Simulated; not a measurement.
Bk, 97 electrons, occupied as [Rn] 5f9 7s2 (the NIST ground configuration). Method: Dirac Kohn-Sham, PBE, spin-unpolarised, spherical densities, point nucleus; open shells are shared between the two j in proportion to 2j + 1; computed with a radial shooting solver on a logarithmic mesh with Libxc functionals.

Spin-orbit splittings of the eigenvalues, e(l+1/2) - e(l-1/2), with zeta = 2 splitting/(2l+1) and mean radii in bohr:

| shell | occ. | splitting (eV) | zeta (eV) | <r> j=l-1/2 | <r> j=l+1/2 |
|---|---|---|---|---|---|
| 2p | 6 | 5003 | 3335 | 0.04175 | 0.05270 |
| 3p | 6 | 1169 | 779.3 | 0.1270 | 0.1467 |
| 3d | 10 | 229.3 | 91.72 | 0.1261 | 0.1317 |
| 4p | 6 | 312.8 | 208.6 | 0.2909 | 0.3288 |
| 4d | 10 | 56.33 | 22.53 | 0.3234 | 0.3344 |
| 4f | 14 | 15.33 | 4.379 | 0.3190 | 0.3243 |
| 5p | 6 | 78.64 | 52.43 | 0.6219 | 0.7022 |
| 5d | 10 | 11.69 | 4.674 | 0.7742 | 0.8021 |
| 5f | 9 | 1.452 | 0.4149 | 1.226 | 1.284 |
| 6p | 6 | 12.10 | 8.070 | 1.491 | 1.769 |

Cost: the calculation behind this took 0.31 s of wall time on one thread of Arm Neoverse N1. The host was shared with other jobs, which can slow a run.
